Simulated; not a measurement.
An input meant for C4H9F3OTi⁺, that is Ti(OtBu)F3 with one electron fewer (charge 1, doublet).

```yaml
crystal:
  periodic: [false, false, false]
  atoms:
    - {symbol: Ti, position_ang: [1.435893, -0.067381, -2.155753]}
    - {symbol: O, position_ang: [0.835580, -0.032144, -0.517492]}
    - {symbol: C, position_ang: [-0.193961, 0.010933, 0.482788]}
    - {symbol: C, position_ang: [-1.089412, -1.206854, 0.267606]}
    - {symbol: C, position_ang: [0.505549, -0.036430, 1.838203]}
    - {symbol: C, position_ang: [-0.961059, 1.316509, 0.288540]}
    - {symbol: H, position_ang: [-1.896609, -1.229224, 1.016159]}
    - {symbol: H, position_ang: [-1.544482, -1.179908, -0.734914]}
    - {symbol: H, position_ang: [-0.503583, -2.134290, 0.357175]}
    - {symbol: H, position_ang: [1.093037, -0.961767, 1.934684]}
    - {symbol: H, position_ang: [-0.234737, -0.003776, 2.652558]}
    - {symbol: H, position_ang: [1.186677, 0.820684, 1.948244]}
    - {symbol: H, position_ang: [-1.404224, 1.357362, -0.718800]}
    - {symbol: H, position_ang: [-0.286711, 2.178620, 0.405003]}
    - {symbol: H, position_ang: [-1.770164, 1.402773, 1.030369]}
    - {symbol: F, position_ang: [3.187640, -0.047633, -2.146699]}
    - {symbol: F, position_ang: [0.804292, 1.327047, -3.007812]}
    - {symbol: F, position_ang: [0.836295, -1.514519, -2.939871]}
basis:
  gaussian: {orbitals: aug-cc-pVDZ, fitting: {mean_field: cc-pVTZ-jkfit}}
total_charge: 1
magnetization: {spin_polarized: true, initial_magnetization: 1}
hamiltonian: {xc: {name: B3LYP}}
scf: {omitted_lower_state_checks: [starts]}
```

```sh
$ dft run in.yaml --threads 4 --pin off --events-out ev --progress --plain --max-ram 4787MiB
```

It prints (some lines left out):

```
Functional definition: B3LYP
Error: [file] the basis set cc-pVTZ-JKFIT has no functions for Ti
```

B3LYP takes the VWN-RPA correlation.

Time and hardware: the run behind this (18 atoms in its input) lasted 0.1 s of wall time on 4 threads of Arm Neoverse V1. The host was shared, and the program was a development build.
